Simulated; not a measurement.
Species: Cu. Configuration: [Ar] 3d10 4s1.

Calculated with a radial shooting solver on a logarithmic mesh with Libxc functionals: non-relativistic Kohn-Sham, PBE, spin-polarised, spherical densities, point nucleus; open shells are filled with parallel spins first.

Energy parts (hartree):
total: -1640.29880
kinetic: 1639.10665
electron-nucleus: -3926.67933
Hartree: 714.20458
exchange-correlation: -66.93069

Orbitals (lengths in bohr, moments of r in powers of bohr):
orbital  occ.  eigenvalue (hartree)      <r>
1s up       1             -321.4251  0.05290
1s down     1             -321.4240  0.05290
2s down     1             -38.21243   0.2387
2s up       1             -38.21101   0.2387
2p down     3             -33.49942   0.2078
2p up       3             -33.49860   0.2078
3s down     1              -4.07573   0.7222
3s up       1              -4.07416   0.7225
3p down     3              -2.61115   0.7537
3p up       3              -2.61019   0.7545
3d up       5              -0.19207    1.054
3d down     5              -0.18641    1.026
4s up       1              -0.17743    2.966
4s down     0              -0.14282    2.993

The highest occupied level is 4s up at -4.828 eV. The electron density at the nucleus is 1.664e+04 e/bohr^3. The density falls to 0.001 e/bohr^3 at r = 4.10 bohr. The spin density at the nucleus is 4.828 e/bohr^3 (1s 0.033, 2s 0.064, 3s -0.074, 4s 4.804), a Fermi contact field of 253 T. Virial ratio -V/T = 2.00073. For comparison, the ionisation energy in NIST's Atomic Spectra Database is 7.726 eV (measured). In exact Kohn-Sham theory the highest level is minus the ionisation energy, but local and semilocal functionals leave it too shallow, through self-interaction and a potential that decays too fast; potentials with the right tail come closer.

Cost: the run behind this needed 0.15 s (wall time) on one thread (processor not recorded).
